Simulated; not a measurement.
Q: Spin polarisation of the 6d9 shell in Ds. Start: [Rn] 5f14 6d(up 4.5, down 4.5) 7s(up 0.5, down 0.5); electrons of 6d are moved from spin down to spin up, other shells keep equal spins. Calculated with a radial shooting solver on a logarithmic mesh with Libxc functionals: non-relativistic Kohn-Sham, r2SCAN, spin-polarised, spherical densities, point nucleus; meta-GGA in the generalised Kohn-Sham scheme. Estimate the energy gained and the exchange splitting at a moment of 1 Bohr magnetons.

A: At moment 1 the spin-polarisation energy is -0.166 eV and the 6d exchange splitting 0.665 eV, that is 0.665 eV per Bohr magneton; E = -I m^2/4 would give I = 0.665 eV.

Time and hardware: of two timed runs behind this, the shorter took 0.29 s of wall time and the longer 0.3 s, on one thread (processor not recorded).
